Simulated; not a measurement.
Reactions of C2H9AlSn (`[CH3][SnH]([CH3])[AlH2]`).

Gas-phase electronic energies from the program, PBE0-D4/def2-TZVP geometries. CCSD(T)/CBS adds triple-zeta CCSD(T) − MP2 to the extrapolated MP2 energy (def2 sets, frozen cores). This one scheme is used for every species. Functionals use def2-TZVPP. Elements past krypton have def2 core potentials. For Sn outer-core shells are correlated without core-valence functions, which leaves a few kJ/mol of doubt a bond. Each species was taken in one conformer, which may not be the lowest. Close contacts that the SMILES don't draw, and that count in the energies: Cl···Al 2.56 Å in `C[CH]([AlH2])[SiH2]Cl`.

```
                                                                                        reaction  ωB97M-V (kJ/mol)  HF/CBS(def2) (kJ/mol)  PBE-D4 (kJ/mol)  CCSD(T)/CBS(def2) (kJ/mol)
                    `[CH3][SnH]([CH3])[AlH2]` + `CC(=O)O` → `[CH3][SnH]([OH])[AlH2]` + `CC(C)=O`                12                      3               14                           5
`[CH3][SnH]([CH3])[AlH2]` + `CC(C)[SiH2]Cl` → `C[CH]([AlH2])[SiH2]Cl` + `[CH3][SnH]([CH3])[CH3]`               -19                      8              -11                         -14
                      `[CH3][SnH]([CH3])[AlH2]` + `C=C=N` → `C=C=[N][AlH2]` + `[CH3][SnH2][CH3]`               -90                   -105              -76                         -83
     `[CH3][SnH]([CH3])[AlH2]` + `C#C[SiH](C)Cl` → `C[SiH]([AlH2])Cl` + `C#[C][SnH]([CH3])[CH3]`                61                     56               59                          57
```

Largest T1 diagnostic: 0.015, for `C=C=[N][AlH2]`.

Wall times of runs on species here (6 to 14 atoms): PBE-D4/def2-TZVPP single point (13 runs), 0.6 to 4.3 s each on 2 to 4 threads, plus one NVIDIA H100 GPU for one of the runs; CCSD(T)/def2-TZVPP single point (13 runs), 3.9 s to 8.4 min each on 2 to 4 threads, plus one NVIDIA H100 GPU for one of the runs. They ran on various AMD EPYC, Arm Neoverse and Intel Xeon processors (where recorded). Some hosts and some GPUs were shared, so the times are rough. The program was a development build.
